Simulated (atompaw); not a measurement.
# PBE PAW (atompaw) dataset for Sn, scalar-relativistic all-electron reference.

atompaw 4.2.0.5 input, output lines left out:

```
Sn 50
GGA-PBE scalarrelativistic loggrid 1500 logderivrange -9 5 351
5 5 4 0 0 0
5 0 1
5 1 3
0 0 0
c
c
c
c
v
c
c
v
v
c
v
2
1.80 1.35 1.35 1.10
y
0.5
n
n
y
-1.6
n
modrrkj vanderbiltortho sinc
3 0 troulliermartins
1.80
1.80
1.15
1.45
1.45
1.80
```

All-electron outer shells of the reference configuration (PBE, scalar-relativistic, ld1.x):

```csv
shell,level (eV),outermost node (bohr),outermost maximum (bohr)
3d,-474.96,–,0.25
4s,-135.48,0.40,0.74
4p,-91.24,0.41,0.79
4d,-27.32,0.39,0.88
5s,-11.41,0.98,1.99
5p,-4.32,1.09,2.52
```

Q: Does the generator finish with these settings?

A: No. atompaw 4.2.0.5 stopped with "atompaw: The overlap operator has at least one negative eigenvalue!": the overlap operator built from these waves and projectors is not positive definite.

The atompaw run behind this lasted 2.3 s of wall time on one thread (processor not recorded).
